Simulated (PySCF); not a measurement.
**Working out the excitation energy of Al**

Al [Ne] 3s2 3p1 (2P) → Al [Ne] 3s1 3p1 3d1 (high-spin determinant). Computed with PySCF 2.14 in aug-cc-pwCVDZ, with no relativity, point nucleus. Frozen: [Ne]. Energies in hartree (1 hartree = 27.21139 eV):

```csv
part,Al (lower),Al (upper)
UHF,-241.874277,-241.577050
CCSD correlation,-0.048269,-0.020129
(T),-0.000822,-0.004303
```

What does Hartree-Fock give?

(-241.577050) − (-241.874277) = 0.297227 hartree = 8.088 eV.

What do CCSD and CCSD(T) give?

The CCSD correlation energies differ by 0.028140 hartree = 0.766 eV and the triples by -0.003481 hartree = -0.095 eV, so CCSD gives 8.854 eV and CCSD(T) 8.759 eV.

One determinant mixes LS terms, so it does not stand for a single term.

The upper state lies above the first ionisation limit, but in LS coupling its spin forbids autoionisation to the ground ion.

A double-zeta basis recovers only part of the correlation energy.

The coupled-cluster amplitudes are large, so a single reference is strained.
